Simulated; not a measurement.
The livermorium ion Lv9+ is in [Rn] 5f14 6d7. Calculated with a radial shooting solver on a logarithmic mesh with Libxc functionals: scalar-relativistic Kohn-Sham, PBEsol, spin-polarised, spherical densities, finite nucleus; Fermi nuclear charge, rms radius of each element as measured or else 0.836 A^(1/3) + 0.57 fm. Open shells are filled with parallel spins first. One electron is removed from 5f, 6s, 6p, 6d in turn, with full relaxation. Which removal costs least, and what does each cost?

Answer. 6d 146.36 eV; 6p 221.49 eV; 5f 261.58 eV; 6s 322.52 eV. The 6d electron leaves first.

Run times: 5 timed runs behind this took 0.37 to 0.39 s of wall time each (median 0.38 s), on one thread (processor not recorded).
